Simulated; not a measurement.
Fl0.2+, 113.8 electrons, occupied as [Rn] 5f14 6d(3/2: 4, 5/2: 5.8) 7s2 7p2 (fractional occupations, a model configuration). Calculated with a radial shooting solver on a logarithmic mesh with Libxc functionals: Dirac Kohn-Sham, PBE, spin-unpolarised, spherical densities, finite nucleus; open shells fill j = l - 1/2 first; Fermi nuclear charge, rms radius 6.1 fm (estimated from 0.836 A^(1/3) + 0.57 fm).

Spin-orbit splittings of the eigenvalues, e(l+1/2) - e(l-1/2), with zeta = 2 splitting/(2l+1) and mean radii in bohr:

| shell | occ. | splitting (eV) | zeta (eV) | <r> j=l-1/2 | <r> j=l+1/2 |
|---|---|---|---|---|---|
| 2p | 6 | 12010 | 8009 | 0.02992 | 0.04369 |
| 3p | 6 | 2913 | 1942 | 0.09524 | 0.1198 |
| 3d | 10 | 485.8 | 194.3 | 0.1020 | 0.1085 |
| 4p | 6 | 834.7 | 556.4 | 0.2170 | 0.2615 |
| 4d | 10 | 132.0 | 52.82 | 0.2527 | 0.2643 |
| 4f | 14 | 39.07 | 11.16 | 0.2434 | 0.2488 |
| 5p | 6 | 241.8 | 161.2 | 0.4437 | 0.5302 |
| 5d | 10 | 33.80 | 13.52 | 0.5584 | 0.5836 |
| 5f | 14 | 7.371 | 2.106 | 0.6666 | 0.6823 |
| 6p | 6 | 52.57 | 35.05 | 0.9398 | 1.167 |
| 6d | 9.8 | 4.301 | 1.720 | 1.490 | 1.607 |
| 7p | 2 | 3.902 | 2.601 | 2.743 | 4.058 |

Run time: the run behind this took 0.23 s (wall time) on one thread (processor not recorded).
